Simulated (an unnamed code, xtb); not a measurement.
GFN2-xTB against CCSD(T) for SiCH2, multiplicity 1. Each level is taken at its own relaxed geometries (xtb for GFN2-xTB; the unnamed code for the rest; where no basis is named, def2-TZVP; correlated levels with the program's default frozen cores; DFT functionals carry a dispersion term only where D3 is named).

The structure compared is the lowest at CCSD(T) among those that both levels reach and that pass the checks made (modes over 15 cm⁻¹, clear bonding, no singlet with degenerate open orbitals and, where defined, T1 under 0.022 for singlets or 0.03 for open shells and <S²> within 0.1 of the pure value). Its geometry at CCSD(T):

```xyz
4

Si    -0.5627    -0.7343    -1.2931
C      0.0458     0.0602     0.1057
H      0.9832    -0.2179     0.5928
H     -0.4664     0.8921     0.5945
```
Charge 0, spin multiplicity 1.

| quantity | GFN2-xTB | r2SCAN0 | CCSD(T) | GFN2-xTB − CCSD(T) |
|---|---|---|---|---|
| mean C–H bond (Å) | 1.082 | 1.086 | 1.092 | -0.011 |
| mean C–Si bond (Å) | 1.758 | 1.695 | 1.720 | +0.038 |
| highest mode (cm⁻¹) | 3045 | 3223 | 3162 | -117 |
| harmonic zero-point energy (kcal/mol) | 13.88 | 13.92 | 13.65 | +0.24 |

The ab initio and DFT runs are restricted. Only some starts were tried; other isomers or loose complexes may lie lower. Modes are matched by rank, not by symmetry. 

CCSD(T) is a level with limits of its own, so these are differences from it and not errors. Differences are taken before rounding.
r2SCAN0, CCSD(T): The multiplicity was held at 1; other spin states were not compared, and one may lie lower.
CCSD(T): The log notes that the restricted HF determinant, a minimum among restricted ones, is lowered by spin polarisation, as is common in HF with low-lying triplets, stretched bonds or diradicals.
Bonds are judged by distance (1.2 times the sum of covalent radii, 1.32 for bridging hydrogen, 1.5 where pieces are held stiffly; atoms across a flat four-ring of two O, N, S or halogen bridges, and doubly bridged s-block atoms, are not joined).
